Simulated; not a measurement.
Calculated with an electronic-structure code (gas phase, PBE0-D4/def2-TZVP geometries, no zero-point term in ΔE). CCSD(T)/CBS is the MP2 limit (def2-TZVPP, def2-QZVPP) plus CCSD(T) − MP2 in def2-TZVPP, frozen cores. This one scheme is used for every species. Functionals use def2-TZVPP. B3LYP here is the variant with VWN-RPA as its local correlation; programs differ in this. Elements past krypton have def2 core potentials. For Sn outer-core shells are correlated without core-valence functions, which leaves a few kJ/mol of doubt a bond. One conformer a species, not always the lowest.

Reaction (substitution at a C–B bond): `ClB[CH2][SnH3]` + `NBF` → `FBN[CH2][SnH3]` + `BCl`

```csv
level,ΔE (kcal/mol),difference from CCSD(T)/CBS
r2SCAN-D4,31.0,0.8
PBE0-D4,30.4,0.2
B2PLYP,29.5,-0.7
PBE,29.6,-0.6
B3LYP,28.7,-1.5
MP2/def2-TZVPP,31.2,1.0
SCS-MP2/def2-TZVPP,29.5,-0.7
HF/def2-QZVPP,28.4,-1.8
MP2/def2-QZVPP,31.6,1.4
MP2/CBS(def2),31.9,1.7
CCSD(T)/CBS,30.2,0
```

Largest T1 diagnostic among the species: 0.013.

In def2-TZVPP, CCSD(T) changes the Hartree–Fock value by +1.2 kcal/mol (the triples alone add +0.2 kcal/mol) and MP2 changes it by +2.8 kcal/mol.

CCSD(T)/CBS has its own doubt, a few kJ/mol and more with outer-core shells, so smaller differences from it don't rank the levels.

Wall-clock times of runs on species here (4 to 12 atoms): PBE0-D4/def2-TZVPP single point (4 runs), 0.45 to 6.5 s each on 2 to 4 threads; CCSD(T)/def2-QZVPP single point (2 runs), 6.5 s to 2.8 min each on 2 threads. They ran on Arm Neoverse N1 or Arm Neoverse V1 (where recorded). Some hosts were shared with other jobs. The program was a development build.
